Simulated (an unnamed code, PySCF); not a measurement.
H6Si2Sn (SMILES [SiH3][Sn][SiH3]), singlet, geometry from GFN2-xTB (such geometries of metal compounds can be far from the true shape) (all electrons, no relativity), with bond 3-2 at 2.4 times its length. Base run: CASSCF(6,6)/STO-3G (PySCF).

PySCF was given this input:
```python
from pyscf import gto, scf, mcscf
import numpy

mol = gto.M(
    atom='''
Sn    0.261959   -0.124010    0.650094
Si    0.488817    1.950708   -0.905899
H    -0.560244    4.894384    0.751082
H    -0.188859    2.014168   -2.207613
H     1.902883    2.217175   -1.223728
Si   -1.216085   -1.606419   -0.897421
H    -0.560053   -2.897227   -1.171754
H    -1.654606   -1.140407   -2.219643
H    -2.467264   -1.990505   -0.220015
''',
    basis='sto-3g',
    charge=0,
    spin=0,
    verbose=3,
)

mf = scf.RHF(mol)
mf.kernel()
mc = mcscf.CASSCF(mf, 6, 6)
mc.fix_spin_(ss=0.0)
mc.kernel()
occ = numpy.linalg.eigvalsh(mc.fcisolver.make_rdm1(mc.ci, mc.ncas, mc.nelecas))[::-1]
ss = mc.fcisolver.spin_square(mc.ci, mc.ncas, mc.nelecas)[0]
print('natural occupations', occ.round(4), ' <S^2>', round(ss, 4))
```

Programs used: unnamed code, PySCF; a row that names a program was run with it.

Each row names what was changed in the base input (with any setting that the change needs).

```
change                                  ΔE vs base (mEh)            natural occupations  <S^2> of the state        outcome
--------------------------------------  ----------------  -----------------------------  ------------------  -------------
base                                               0.000  1.97 1.91 1.13 0.87 0.09 0.03                0.00      converged
active space = 4 electrons, 5 orbitals               [?]                            [?]                0.00      converged
active space = 8 electrons, 6 orbitals                 -                              -                   -  not converged
solver = newton                                    0.000  1.97 1.91 1.13 0.87 0.09 0.03                0.00      converged
correction = SC-NEVPT2                           -80.816  1.97 1.91 1.13 0.87 0.09 0.03                0.00      converged
orbitals = fixed (CASCI)                          15.533  1.99 1.88 1.12 0.87 0.11 0.02                0.00      converged
state_average = 2 states                             [?]                              -                   -      converged
start = MP2 natural orbitals                       0.000  1.97 1.91 1.13 0.87 0.09 0.03                0.00      converged
code = unnamed                                      0.009                              -                   -      converged
active space = 6 electrons, 8 orbitals               [?]                            [?]                0.00      converged
fix_spin_ = off                                    0.000  1.97 1.91 1.13 0.87 0.09 0.03                0.00      converged
```

Some entries are withheld; supply them.


- active space = 4 electrons, 5 orbitals, ΔE vs base (mEh): 11.437
- active space = 4 electrons, 5 orbitals, natural occupations: 1.89 1.13 0.87 0.10 0.01
- state_average = 2 states, ΔE vs base (mEh): 3.027
- active space = 6 electrons, 8 orbitals, ΔE vs base (mEh): -4.116
- active space = 6 electrons, 8 orbitals, natural occupations: 1.97 1.90 1.13 0.87 0.10 0.03 0.00 0.00

Active orbitals are taken around the Fermi level unless the row says otherwise; CASSCF can end in different local minima, and two programs can end on different orbitals. State-averaged rows give the lowest state.
